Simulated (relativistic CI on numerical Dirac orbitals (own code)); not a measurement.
Method of calculation: Dirac-Coulomb-Breit CI, separate exchange-only KLI orbitals for each configuration, a model potential for QED, unscaled Slater integrals (own radial code, finite nucleus).

The strongest absorption lines from the ground level of an ion, among the configurations computed and to levels below about 613 eV (vacuum wavelength in Å, gf): 20.519 (0.012), 20.606 (0.011), 20.992 (0.012), 21.166 (10), 22.086 (6.3), 22.360 (0.027), 22.824 (0.034), 22.968 (0.89).

Which ion is it?
A. Ts61+
B. Ts63+
C. Ts59+
D. Cn56+

A. Ts61+ has 56 electrons and the ground level 4s²4p⁶4d¹⁰4f¹⁰ ⁵I8; the strongest line goes to 4s²4p⁶4d⁹4f¹¹ ⁵H°7. The pattern of lines fixes the number of electrons, and along that sequence the line energies rise steadily with the charge (about as its square where n changes within one kind of shell, about linearly where n is kept but much faster in heavy ions where fine structure, which grows about as Z⁴, sets the gap, and irregularly where shells cross), which fixes Z. Configurations outside the model, such as inner-shell arrays, can give stronger lines. At this charge energies of transitions that change n are usually good to better than 1 %, and those within a shell (Δn = 0) to a few per cent.

LS names give the leading component of a level, which can be under half, so a name can repeat, a term be missing and a line seem to break the LS rules.

Timing: the calculation behind this took 1.2 s (wall time) on one thread (processor not recorded).
